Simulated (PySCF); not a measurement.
**Adding and removing an electron: AtSe**

PBE; PySCF, scalar-relativistic core potentials, basis sets At cc-pVDZ-PP with ECP60, Se cc-pVDZ-PP with ECP10. Neutral (UKS): doublet (π ↑), Re = 2.585 Å, ωe = 231 cm⁻¹, De = 2.34 eV, HOMO -5.12 eV, LUMO -5.11 eV.

AtSe⁺ (UKS): triplet (π ↑↑), Re = 2.498 Å, ωe = 264 cm⁻¹. The energies at the minima are -635.66986 hartree for AtSe and -635.36727 for AtSe⁺.

Problem. Work out the adiabatic ionisation energy, without and with harmonic zero-point energies (1 hartree = 27.2114 eV, 1 eV = 8065.5 cm⁻¹), and the change of the bond length.

Solution. At PBE: 0.30259 hartree = 8.234 eV between the minima; the zero-point term (264.0 − 231.0)/2 cm⁻¹ = +0.002 eV makes it 8.236 eV. Re changes by -8.7 pm against the neutral. The electron leaves a π orbital, and the shorter bond of the ion fits an antibonding orbital, or a change in how ionic the bond is.

These are scalar-relativistic numbers at best; spin–orbit coupling would shift them, the dissociation energy most. States were picked by a PBE0 search and need not be the measured ground states.
